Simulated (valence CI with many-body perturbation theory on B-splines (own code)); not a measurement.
**Level structure of Rn³⁺**

Level of theory: configuration interaction combined with many-body perturbation theory (CI+MBPT): five valence electrons over a frozen Dirac-Fock core [Xe] 4f14 5d10, radial functions for each j: 11 s, 11 p, 10 d, 8 f, 5 g, 2 h, with the one-electron correlation potential Σ1 (screened to all orders), the two-electron term Σ2, the three-electron term Σ3, Breit, model QED; selected single and double excitations, second order for the rest, scaled by the run's own slope (own B-spline code, finite nucleus).

No measured spectrum was set against this ion. As an estimate, levels hold to about 250 cm⁻¹ or 0.2 % of their energy and the worst to 1 %, as in measured heavy ions of charge 2 to 7; those with d or f electrons hold less well. Among the levels kept, up to 2600 cm⁻¹ of a level comes from second order outside the variational space, and about a tenth of that is noise between levels of different J, which matters for small intervals.

Levels 91 to 135 of 177, with energies above the lowest level, (6s^2 6p1/2^2 6p3/2) J=3/2. "Leading %" is the weight of the configuration and term that name the level; weights of strongly mixed levels are sums over their largest components and can fall short. In the jj column 3d3/2^4 stands for four electrons in 3d with j = 3/2. Lifetimes count E1, E2, E3, M1 and M2 decay at the calculated energies, and are blank where another channel may lead or the interval is too uncertain; long ones can be off by a factor of two.

```csv
No.,Configuration,Term,J,E (eV),Leading %,Lifetime,g,Leading jj
91,5f.6s2.6p2,2D°,3/2,28.672,63,4.69 ns,0.784,5f5/2 6s^2 6p3/2^2 (64 %)
92,5g.6s2.6p2,2G,9/2,29.036,28,844 ps,1.112,5g9/2 6s^2 6p1/2^2 (95 %)
93,5g.6s2.6p2,2G,7/2,29.042,31,817 ps,0.889,5g7/2 6s^2 6p1/2^2 (95 %)
94,5f.6s2.6p2,2G°,9/2,29.147,45,7.96 ns,1.044,5f5/2 6s^2 6p3/2^2 (88 %)
95,6s2.6p2.7p,2P°,3/2,29.181,30,1.52 ns,1.390,6s^2 6p3/2^2 7p1/2 (91 %)
96,6s2.6p2.7p,2D°,5/2,29.220,37,1.77 ns,1.156,6s^2 6p3/2^2 7p1/2 (89 %)
97,5f.6s2.6p2,2P°,1/2,29.395,56,3.30 ns,0.433,5f5/2 6s^2 6p3/2^2 (81 %)
98,5f.6s2.6p2,2P°,3/2,29.517,51,3.87 ns,1.207,5f7/2 6s^2 6p3/2^2 (59 %)
99,6s2.6p2.8s,4P,3/2,29.518,82,381 ps,1.676,6s^2 6p1/2 6p3/2 8s (95 %)
100,6s2.6p2.8s,2P,1/2,29.565,38,119 ps,1.326,6s^2 6p1/2 6p3/2 8s (56 %)
101,5f.6s2.6p2,2D°,5/2,29.597,51,3.07 ns,1.148,5f7/2 6s^2 6p3/2^2 (72 %)
102,6s2.6p2.8s,2P,1/2,29.629,24,71.0 ps,1.439,6s 6p3/2^4 (41 %)
103,6s2.6p2.7d,4F,3/2,29.768,32,495 ps,0.917,6s^2 6p1/2 6p3/2 7d3/2 (76 %)
104,5f.6s2.6p2,2F°,7/2,29.814,40,4.32 ns,1.096,5f7/2 6s^2 6p3/2^2 (49 %)
105,6s2.6p2.7d,4F,5/2,29.837,46,671 ps,1.099,6s^2 6p1/2 6p3/2 7d3/2 (73 %)
106,6s2.6p2.9s,4P,1/2,29.853,48,453 ps,1.955,6s^2 6p1/2^2 9s (91 %)
107,6s2.6p2.8d,4F,3/2,29.905,27,734 ps,0.843,6s^2 6p1/2^2 8d3/2 (77 %)
108,6s2.6p2.7d,4D,1/2,29.954,67,261 ps,0.417,6s^2 6p1/2 6p3/2 7d3/2 (82 %)
109,6s2.6p2.7d,4F,7/2,29.989,54,794 ps,1.289,6s^2 6p1/2 6p3/2 7d5/2 (94 %)
110,6s2.6p2.8d,2D,5/2,30.038,15,535 ps,1.209,6s^2 6p1/2^2 8d5/2 (67 %)
111,6s2.6p2.7p,2P°,1/2,30.071,56,1.01 ns,1.062,6s^2 6p3/2^2 7p3/2 (75 %)
112,6s2.6p2.7p,2D°,5/2,30.115,45,931 ps,1.296,6s^2 6p3/2^2 7p3/2 (85 %)
113,6s2.6p2.7d,2F,5/2,30.121,50,328 ps,1.150,6s^2 6p1/2 6p3/2 7d5/2 (66 %)
114,6s2.6p2.7p,4D°,7/2,30.161,40,936 ps,1.264,6s^2 6p3/2^2 7p3/2 (75 %)
115,6s2.6p2.8s,2D,3/2,30.207,25,477 ps,1.149,6s^2 6p1/2 6p3/2 7d5/2 (48 %)
116,6s2.6p2.8s,2D,5/2,30.215,47,519 ps,1.359,6s^2 6p1/2 6p3/2 8s (83 %)
117,6s2.6p2.8s,2D,3/2,30.299,28,238 ps,1.121,6s^2 6p1/2 6p3/2 8s (48 %)
118,6s2.6p2.7d,2F,7/2,30.453,36,852 ps,1.125,6s^2 6p1/2 6p3/2 7d3/2 (79 %)
119,6s2.6p2.7f,4G°,5/2,30.560,30,1.10 ns,0.900,6s^2 6p1/2^2 7f5/2 (86 %)
120,6s2.6p2.7f,2F°,7/2,30.594,25,1.07 ns,1.157,6s^2 6p1/2^2 7f7/2 (87 %)
121,6s2.6p2.7d,2F,5/2,30.624,32,252 ps,1.138,6s^2 6p1/2 6p3/2 7d3/2 (85 %)
122,6s.6p3.6d,6D°,5/2,30.644,45,2.39 ns,1.393,6s 6p1/2^2 6p3/2 6d3/2 (65 %)
123,6s2.6p2.7d,2G,9/2,30.648,52,1.01 ns,1.212,6s^2 6p1/2 6p3/2 7d5/2 (93 %)
124,5f.6s2.6p2,2F°,7/2,30.663,67,5.75 ns,1.136,5f7/2 6s^2 6p3/2^2 (81 %)
125,6s2.6p2.9p,4D°,1/2,30.691,41,5.20 ns,0.671,6s^2 6p1/2^2 9p1/2 (94 %)
126,6s2.6p2.7d,2D,3/2,30.707,29,266 ps,1.257,6s^2 6p1/2 6p3/2 7d3/2 (89 %)
127,6s.6p3.6d,6D°,1/2,30.725,63,3.99 ns,2.926,6s 6p1/2^2 6p3/2 6d3/2 (70 %)
128,6s.6p3.6d,6D°,3/2,30.733,56,1.76 ns,1.582,6s 6p1/2^2 6p3/2 6d3/2 (70 %)
129,6s.6p3.6d,6D°,7/2,30.748,52,2.78 ns,1.445,6s 6p1/2^2 6p3/2 6d3/2 (43 %)
130,6s2.6p2.7d,4P,1/2,30.802,42,214 ps,1.883,6s^2 6p1/2 6p3/2 7d3/2 (90 %)
131,6s2.6p2.7d,2D,5/2,30.822,64,332 ps,1.197,6s^2 6p1/2 6p3/2 7d5/2 (89 %)
132,6s2.6p2.7p,2P°,3/2,30.873,46,1.13 ns,1.294,6s^2 6p3/2^2 7p3/2 (75 %)
133,6s2.6p2.7d,2F,7/2,30.888,58,285 ps,1.110,6s^2 6p1/2 6p3/2 7d5/2 (80 %)
134,5f.6s2.6p2,2F°,5/2,30.958,67,2.98 ns,0.896,5f5/2 6s^2 6p3/2^2 (64 %)
135,6s2.6p2.7d,2D,3/2,30.977,55,294 ps,0.986,6s^2 6p1/2 6p3/2 7d5/2 (88 %)
```

Where two levels of one J and parity lie close, their mixing, g and order are uncertain.

Timing: the calculation behind this took 11 min on one thread of Intel Xeon at 2.3 GHz. The host was shared, so the time is rough.
